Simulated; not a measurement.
CH8GaNSi can be A, `C[N]([SiH3])[GaH2]`, or B, `[NH2][GaH][CH2][SiH3]`.

Gas-phase electronic energies from the program, PBE0-D4/def2-TZVP geometries. CCSD(T)/CBS adds triple-zeta CCSD(T) − MP2 to the extrapolated MP2 energy (def2 sets, frozen cores). Functionals use def2-TZVPP. B3LYP here is the variant with VWN-RPA as its local correlation; programs differ in this. For Ga outer-core shells are correlated without core-valence functions, which leaves a few kJ/mol of doubt a bond. Scalar relativity is left out up to krypton. Each species was taken in one conformer, which may not be the lowest.

A:

```xyz
12

C     1.066   -0.883   -0.509
N    -0.002    0.035   -0.131
Si   -0.446    0.041    1.537
Ga   -0.799    1.102   -1.396
H     0.800   -1.925   -0.292
H     1.998   -0.664    0.027
H     1.281   -0.817   -1.579
H    -1.535    1.032    1.731
H     0.716    0.399    2.403
H    -0.912   -1.306    1.977
H    -0.235    0.928   -2.844
H    -1.934    2.059   -0.924
```

B:

```xyz
12

N     0.193   -1.921   -1.130
Ga   -0.181   -0.173   -1.453
C    -0.775    0.895    0.090
Si    0.431    0.858    1.510
H     0.510   -2.567   -1.831
H     0.144   -2.349   -0.221
H     0.003    0.337   -2.918
H    -1.730    0.486    0.436
H    -0.954    1.926   -0.226
H     1.771    1.343    1.076
H     0.594   -0.536    2.009
H    -0.006    1.703    2.657
```

**Question.** Which isomer does CCSD(T)/CBS put lower? Give the gap. (Estimate.)

**Answer.** Computed: B, by 35.5 kJ/mol.

**Question.** Give E(B) − E(A) in kJ/mol with B3LYP, CCSD/def2-TZVPP, B2PLYP, PBE-D4, r2SCAN-D4, ωB97M-V, CCSD(T)/def2-TZVPP. (Estimate.)

**Answer.** The program gave: B3LYP -28.0, CCSD/def2-TZVPP -29.4, B2PLYP -28.2, PBE-D4 -32.6, r2SCAN-D4 -32.7, ωB97M-V -30.7, CCSD(T)/def2-TZVPP -29.5. None reverses the order clearly.

**Question.** Does the order hold for the free energy at 298.15 K (harmonic terms from PBE0-D4)? (An estimate is asked.)

**Answer.** The calculation gave: Yes: G(B) − G(A) = -37.2 kJ/mol, for one conformer each. Modes under 60 cm⁻¹, often nearly free rotors, make the harmonic entropy too high.

Largest T1 diagnostic: 0.014.

At CCSD(T), def2-SVP lies +23.1 kJ/mol from the extrapolated value and def2-TZVPP +6.0 kJ/mol. The D4 term adds +3.6 kJ/mol with B3LYP and +1.7 kJ/mol with PBE0; it sums over pairs of atoms, weighted by their polarisabilities, and B3LYP, whose exchange is more repulsive, gets the larger term.

Wall-clock times of runs on species here (12 atoms): PBE-D4/def2-TZVPP single point (2 runs), 2.8 to 4.1 s each; r2SCAN-D4/def2-TZVPP single point (2 runs), 6 to 8 s each; CCSD(T)/def2-SVP single point (2 runs), 8 s each; wB97M-V/def2-TZVPP single point (2 runs), 15 to 16 s each; PBE0-D4/def2-TZVP relaxation (2 runs), 30 to 77 s each; CCSD(T)/def2-TZVPP single point (2 runs), 3.5 to 3.7 min each. They ran on 4 threads of Arm Neoverse V1 or Arm Neoverse V2. The hosts were shared with other jobs. The program was a development build.
